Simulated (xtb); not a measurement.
C4H7BO2, SMILES C=C=COB(C)O. All values are semi-empirical tight-binding results from xtb (GFN2-xTB unless named), good for trends rather than for accurate numbers. The structure is a stationary point at GFN2-xTB. This is a generated structure with no PubChem entry under its InChIKey; it may be hypothetical. Other conformers were not sampled.

Task: Estimate the properties. (An estimate is asked for; the answer gives what the named calculation found.)

Result: 
- orbital gap = 4.75 eV
- dipole moment = 1.44 D
- zero-point energy = 65.4 kcal/mol
- G − E(el) at 298.15 K (modified RRHO) = 44.4 kcal/mol
- static polarisability (D4 model) = 68.9 bohr³
- solvation energy, GFN2-xTB/ALPB(water) = -5.3 kcal/mol
- solvation energy, GFN2-xTB/ALPB(hexane) = -5.8 kcal/mol

Computed IR lines (harmonic; lines under 4 % of the strongest left out, lines within 3 cm⁻¹ merged):
ν (cm⁻¹): 532 (m), 884 (w), 944 (m), 1025 (w), 1217 (s), 1298 (vs), 1314 (m), 1441 (w), 3018 (w), 3027 (w), 3062 (w) (against the strongest line: vs over 80 %, s over 45 %, m over 15 %, w over 4 %, vw less)
